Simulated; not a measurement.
Reactions of ClF2H2HfN, SMILES `[NH2][Hf]([F])([F])[Cl]`.

Computed with an electronic-structure code on PBE0-D4/def2-TZVP structures; ΔE is electronic, products minus reactants. CCSD(T)/CBS is the MP2 limit (def2-TZVPP, def2-QZVPP) plus CCSD(T) − MP2 in def2-TZVPP, frozen cores. This one scheme is used for every species. Elements past krypton have def2 core potentials. For Br, Hf, I, Sb, Sn outer-core shells are correlated without core-valence functions, which leaves a few kJ/mol of doubt a bond. Scalar relativity is left out up to krypton. Each species was taken in one conformer, which may not be the lowest.

Problem. Order these by ΔE at CCSD(T)/CBS, lowest first. (Best estimate.)
A. `[NH2][Hf]([F])([F])[Cl]` + HBr → `[NH2][Hf]([F])([Cl])[Br]` + H–F
B. `[NH2][Hf]([F])([F])[Cl]` + `C#C[SiH2]S` → `[F][Hf]([F])([SH])[Cl]` + `C#C[SiH2]N`
C. `[NH2][Hf]([F])([F])[Cl]` + `FC1N[SiH2]1` → `[F][Hf]([F])([F])[Cl]` + `NC1N[SiH2]1`
D. `[NH2][Hf]([F])([F])[Cl]` + H–F → `[F][Hf]([F])([F])[Cl]` + NH₃
E. `[NH2][Hf]([F])([F])[Cl]` + `[SbH2][I]` → `[F][Hf]([F])([Cl])[I]` + `[NH2][SbH2]`
F. `[NH2][Hf]([F])([F])[Cl]` + `C[O][Sn]([F])([F])[c]1ccccc1` → `[F][Hf]([F])([Cl])[c]1ccccc1` + `C[O][Sn]([NH2])([F])[F]`
G. `[NH2][Hf]([F])([F])[Cl]` + HCl → `[F][Hf]([F])([Cl])[Cl]` + NH₃
H. `[NH2][Hf]([F])([F])[Cl]` + NH₃ → `[NH2][Hf]([NH2])([F])[Cl]` + H–F

Solution. C (-27.7 kcal/mol), D (-24.6 kcal/mol), G (-21.3 kcal/mol), B (-3.8 kcal/mol), A (+1.9 kcal/mol), E (+9.4 kcal/mol), F (+23.8 kcal/mol), H (+26.0 kcal/mol).

Largest T1 diagnostic: 0.016, for `[F][Hf]([F])([F])[Cl]`.

Wall-clock times of runs on species here (2 to 19 atoms): PBE0-D4/def2-TZVPP single point (20 runs), 0.15 to 5.5 s each on 2 to 4 threads, plus one NVIDIA H100 GPU for 2 of the runs; PBE0-D4/def2-TZVP vibrational analysis (19 runs), 1.2 s to 4.2 min each on 2 to 4 threads, plus one NVIDIA H100 GPU for 3 of the runs. They ran on various AMD EPYC, Arm Neoverse and Intel Xeon processors (where recorded). Some hosts and some GPUs were shared, and the program was a development build.
